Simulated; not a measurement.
Cs7+, 48 electrons, occupied as [Kr] 4d10 5s2. Method: scalar-relativistic Kohn-Sham, exchange-only LDA, spin-polarised, spherical densities, finite nucleus; Fermi nuclear charge, rms radius 4.8041 fm; computed with a radial shooting solver on a logarithmic mesh with Libxc functionals.

Unscreened Slater integrals over Kohn-Sham orbitals (eV). They are taken over the spin-up orbitals. Empty in this configuration: 5p.

integral    value
F0(5s,5s)  15.790
F0(5s,4d)  18.998
G2(5s,4d)  2.4130
F0(5s,4p)  19.344
G1(5s,4p)  1.6183
F0(5s,4s)  19.512
G0(5s,4s)  1.1347
F0(5s,5p)  14.985
G1(5s,5p)  10.199
F0(4d,4d)  29.754
F2(4d,4d)  15.149
F4(4d,4d)  10.111
F0(4d,4p)  31.324
F2(4d,4p)  16.035
G1(4d,4p)  20.416
G3(4d,4p)  12.720
F0(4d,4s)  32.134
G2(4d,4s)  15.712
F0(4d,5p)  17.534
F2(4d,5p)  5.6053
G1(4d,5p)  1.7453
G3(4d,5p)  1.7034
F0(4p,4p)  33.198
F2(4p,4p)  17.425
F0(4p,4s)  34.165
G1(4p,4s)  23.248
F0(4p,5p)  17.821
F2(4p,5p)  5.0978
G0(4p,5p)  1.0758
G2(4p,5p)  1.4039
F0(4s,4s)  35.240
F0(4s,5p)  17.964
G1(4s,5p)  1.4401
F0(5p,5p)  14.326
F2(5p,5p)  7.8263

Timing: the calculation behind this took 10 s on one thread (processor not recorded).
